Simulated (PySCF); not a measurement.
Distorted geometries of [W(C4H4)(CO)]2+

[W(C4H4)(CO)]2+ (triplet). PySCF 2.14.0, UKS BP86, W def2-SVP with ECP60, C def2-SVP, H def2-SVP, O def2-SVP; non-relativistic Hamiltonian with scalar-relativistic core potentials where named; density fitting; no spin-orbit coupling. Relaxed geometry:

```xyz
11

W    -0.4300    0.4269   -0.1875
C     0.9872    0.4432    1.1835
C     0.0580    0.9716    2.2159
C    -0.9031   -0.0249    2.2389
C    -0.3676   -0.9579    1.2146
H     2.0709    0.1957    1.2518
H     0.1257    1.9286    2.7679
H    -1.8444   -0.1131    2.8146
H    -0.0795   -2.0301    1.2986
C     0.2852   -0.2962   -2.1010
O     0.7308   -0.7399   -3.0473
```

Q: Order these distorted geometries by energy above the relaxed one, lowest first.
A.
```xyz
11

W    -0.2843    0.5464   -0.1371
C     0.7982    0.5331    1.1621
C    -0.1374    0.6214    1.8153
C    -1.0386   -0.2140    2.4021
C    -0.0916   -0.8230    1.1434
H     1.9887    0.3853    1.4736
H     0.0937    1.7429    2.6494
H    -1.7968   -0.0515    2.6674
H    -0.1540   -1.8719    1.4881
C     0.3540   -0.1736   -2.0746
O     0.9012   -0.8914   -2.9396
```
B.
```xyz
11

W    -0.6028    0.3562   -0.1930
C     0.9867    0.4140    1.0573
C    -0.0404    0.7370    2.1448
C    -0.8414   -0.0194    2.2269
C    -0.5490   -0.8106    0.9325
H     2.0676    0.0182    1.4083
H     0.1710    2.1260    2.7910
H    -1.8183    0.0058    2.6144
H    -0.1530   -1.8441    1.6950
C     0.2713   -0.4657   -2.0763
O     1.1415   -0.7136   -2.9509
```
C.
```xyz
11

W    -0.4152    0.4614   -0.2437
C     1.1125    0.5846    1.3248
C    -0.0649    0.7879    2.2416
C    -0.7566   -0.0475    2.0892
C    -0.3310   -0.9044    1.2195
H     2.1914    0.0822    1.5597
H     0.1632    1.9638    2.6829
H    -2.0047   -0.0705    2.9420
H    -0.0981   -1.9138    1.3212
C     0.0535   -0.2551   -2.2301
O     0.7831   -0.8849   -3.2572
```

A: B (9.34 eV), C (9.58 eV), A (14.17 eV).

Q: Which forces (eV/Å) act in the one that lies 9.58 eV up?

A: 
```
W     1.97  -0.21   1.23
C     0.01  -2.45  -1.80
C    22.43  28.71   4.37
C   -25.90 -17.77   4.65
C     1.28  -3.79  -6.49
H    -1.87   1.38  -0.54
H    -1.71  -3.02  -0.11
H     3.04  -0.37  -2.48
H     0.66  -2.71   0.03
C     6.91  -5.48  -7.98
O    -6.81   5.71   9.11
```
Forces carry noise of the integration grid, about 0.01 to 0.03 eV/Å.

On relaxing from the template, bonds within or between ligands changed, so the formula names the start rather than the bonding at the end. A frequency check found unstable modes (1, the lowest at -15 cm⁻¹), so the relaxed geometry is a saddle point, or these are noise. Open shells may have lower solutions than the one found.

Run times: 4 timed runs behind this (inputs of 11 atoms) needed 7.1 s to 3 min of wall time each, on 4 threads of Arm Neoverse V2. The hosts were shared with other jobs, which can slow a run.
